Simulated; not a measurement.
`N=C(F)[SiH3]` + `OBN[SiH3]` → `OBN([SiH3])[SiH3]` + `N=CF`  (ligand exchange at the Si–C bond)

Calculated with an electronic-structure code (gas phase, PBE0-D4/def2-TZVP geometries, no zero-point term in ΔE). CCSD(T)/CBS is the MP2 limit (def2-TZVPP, def2-QZVPP) plus CCSD(T) − MP2 in def2-TZVPP, frozen cores. This one scheme is used for every species. DFT in def2-TZVPP. Each species was taken in one conformer, which may not be the lowest.

CCSD(T)/CBS gives -14.0 kcal/mol.

(1) Another level gave -14.6 kcal/mol. Which?
A. ωB97X-V/def2-TZVPP
B. PBE-D4/def2-TZVPP
C. PBE/def2-TZVPP
D. CCSD/def2-TZVPP

Largest T1 diagnostic among the species: 0.014.

## Answers

(1) D. CCSD/def2-TZVPP -14.6, ωB97X-V -13.2, PBE-D4 -11.2, PBE -10.1 kcal/mol.

The D4 term adds −1.8 kcal/mol with B3LYP and −1.0 kcal/mol with PBE0; it sums over pairs of atoms, weighted by their polarisabilities, and B3LYP, whose exchange is more repulsive, gets the larger term. From PBE to PBE0 (25 % exact exchange), in def2-TZVPP and without D4, ΔE moves by −1.8 kcal/mol.

B3LYP here is the variant with VWN-RPA as its local correlation; programs differ in this.

CCSD(T)/CBS has its own doubt, a few kJ/mol and more with outer-core shells, so smaller differences from it don't rank the levels.

Wall times of runs on species here (5 to 13 atoms): PBE-D4/def2-TZVPP single point (4 runs), 0.8 to 3.6 s each on 2 to 4 threads; CCSD(T)/def2-QZVPP single point, 5.7 min on 2 threads. They ran on various Arm Neoverse and Intel Xeon processors. The hosts were shared, so the times are rough. The program was a development build.
